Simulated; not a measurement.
Problem. Name a neutral molecule of C, F, Ge, N, S and H with HOMO–LUMO gap (PBE/def2-TZVPP) between 4.95 and 5.25 eV and HOMO energy (PBE0/def2-TZVPP) between -7.35 and -7.05 eV (PBE0-D4/def2-TZVP geometry).

Solution. `N[CH2][GeH]([F])[SH]` (5.08 eV, -7.21 eV); `C[S][GeH]([NH2])[F]` (5.06 eV, -7.17 eV). Other molecules can fit too; these were computed, each in one conformer that needn't be the lowest.

Wall-clock times of runs on species here: PBE0-D4/def2-TZVP relaxation (2 runs), 27 to 35 s each. They ran on one NVIDIA H100 GPU, with 2 threads of AMD EPYC 7R13. Shared hosts and GPUs; development build.
